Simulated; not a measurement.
Ionisation ladder of copper, from Cu I to Cu XXII. Each ion is in the ground configuration listed by NIST, and IE = E(next ion) - E(this ion). Calculated with a radial shooting solver on a logarithmic mesh with Libxc functionals: Dirac Kohn-Sham, PBE, spin-unpolarised, spherical densities, finite nucleus; open shells fill j = l - 1/2 first; Fermi nuclear charge, rms radius 3.8823 fm.

species   configuration  E (hartree)  IE, Delta-SCF (eV)  -e(HOMO) (eV)   HOMO  <r> HOMO (bohr)  IE, NIST (eV)       kind  error (eV)
Cu I      [Ar] 3d10 4s1  -1654.89433               8.149          4.610  4s1/2             2.94          7.726       exp.      +0.422
Cu II         [Ar] 3d10  -1654.59487              21.213         13.550  3d5/2             1.02         20.292       exp.      +0.921
Cu III         [Ar] 3d9  -1653.81530              38.876         29.495  3d5/2            0.925          36.84       exp.      +2.035
Cu IV          [Ar] 3d8  -1652.38662              59.539         48.753  3d5/2            0.858          57.38  semi-emp.      +2.159
Cu V           [Ar] 3d7  -1650.19859              82.752         70.749  3d5/2            0.807             80  semi-emp.      +2.952
Cu VI          [Ar] 3d6  -1647.15750              108.23         95.132  3d5/2            0.765            103  semi-emp.        +5.2
Cu VII         [Ar] 3d5  -1643.18013              135.78         121.67  3d5/2            0.730            139  semi-emp.        -3.2
Cu VIII        [Ar] 3d4  -1638.19030              165.77         150.67  3d3/2            0.697            166     theory        -0.2
Cu IX          [Ar] 3d3  -1632.09854              197.17         181.17  3d3/2            0.670            198     theory        -0.8
Cu X           [Ar] 3d2  -1624.85283              230.32         213.46  3d3/2            0.646          232.2  semi-emp.        -1.9
Cu XI          [Ar] 3d1  -1616.38856              265.17         247.47  3d3/2            0.625          265.3       exp.        -0.2
Cu XII             [Ar]  -1606.64368              367.68         350.32  3p3/2            0.639            367  semi-emp.        +0.7
Cu XIII    [Ne] 3s2 3p5  -1593.13161              402.95         385.18  3p3/2            0.629          401.0  semi-emp.        +1.9
Cu XIV     [Ne] 3s2 3p4  -1578.32360              438.99         420.84  3p3/2            0.618            436  semi-emp.        +3.0
Cu XV      [Ne] 3s2 3p3  -1562.19099              475.75         457.26  3p3/2            0.608            483  semi-emp.        -7.4
Cu XVI     [Ne] 3s2 3p2  -1544.70759              517.54         498.58  3p1/2            0.593            519  semi-emp.        -1.2
Cu XVII    [Ne] 3s2 3p1  -1525.68850              555.75         536.57  3p1/2            0.584            553  semi-emp.        +3.0
Cu XVIII       [Ne] 3s2  -1505.26494              633.92         615.27  3s1/2            0.589            633  semi-emp.        +1.4
Cu XIX         [Ne] 3s1  -1481.96866              671.42         652.58  3s1/2            0.582         670.61  semi-emp.        +0.8
Cu XX              [Ne]  -1457.29438              1691.9         1636.2  2p3/2            0.203           1691  semi-emp.        +1.4
Cu XXI     [He] 2s2 2p5  -1395.11727              1805.1         1748.1  2p3/2            0.200           1800  semi-emp.        +5.1
Cu XXII    [He] 2s2 2p4  -1328.77971              1920.7         1862.6  2p3/2            0.196           1918  semi-emp.        +2.7

Reference values: NIST Atomic Spectra Database (exp. = measured, semi-emp. = semi-empirical, theory = theoretical value adopted there). Errors are taken from the NIST values before rounding. The ionisation energy per charge of the ion left behind rises most, in proportion, at Cu XX ([Ne]), from 35.338 to 84.596 eV. Against the entries that are not theoretical the mean signed error is +1.3 % and the largest +5.5 %. Spin polarisation and multiplet splitting are left out, so open shells lie too high by an amount that depends on their filling.

Beside tabulated values, note that spin-unpolarised runs miss the spin-polarisation part of the exchange energy of open shells.

Time and hardware: 23 timed runs behind this needed 0.04 to 0.15 s of wall time each (median 0.09 s), on one thread (processor not recorded).
